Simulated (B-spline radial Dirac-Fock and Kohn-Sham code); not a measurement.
The N7-O45O45 Auger spectrum of Np⁷⁺

System: neptunium as Np⁷⁺, configuration 1s2 2s2 2p6 3s2 3p6 3d10 4s2 4p6 4d10 4f14 5s2 5p6 5d10 5f1 6s2 6p5.

Level of theory: multi-electron Dirac-Fock with separately optimised hole states, Breit and Lamb-shift corrections added in first order; an atomic code on a B-spline grid. The two-hole levels come from diagonalising the Coulomb interaction among the jj configurations; intensities are independent-particle Coulomb rates. Kinetic energies are from the vacuum level. Correlation energy is missing from these numbers. Open outer shells are spectators and are not coupled to the holes.

```csv
kinetic energy (eV),J,leading jj holes (weight),leading LS term (weight)
56.72,0,O4O4 (0.96),¹S0 (0.60)
62.36,2,O4O4 (0.98),³F2 (0.54)
69.24,4,O4O5 (0.98),¹G4 (0.90)
69.74,1,O4O5 (1.00),³P1 (1.00)
70.71,2,O4O5 (0.98),³P2 (0.51)
72.73,3,O4O5 (1.00),³F3 (1.00)
75.41,0,O5O5 (0.96),³P0 (0.60)
79.46,2,O5O5 (1.00),¹D2 (0.49)
81.42,4,O5O5 (0.98),³F4 (0.90)
```

The intensity is shared as follows: 69.24 eV 46.9 %, 81.42 eV 17.5 %, 79.46 eV 10.7 %, 72.73 eV 5.9 %, 56.72 eV 5.4 %, 70.71 eV 4.7 %, 75.41 eV 4.7 %, 62.36 eV 2.7 %, 69.74 eV 1.5 %.

The strongest line, by its leading LS label ¹G4, lies at 69.24 eV. The mean weight of the leading component is 0.98 in jj and 0.73 in LS coupling, so jj labels describe these levels better.

Values without a named source are computed, but for edge energies of neutral atoms, which are taken from tables.
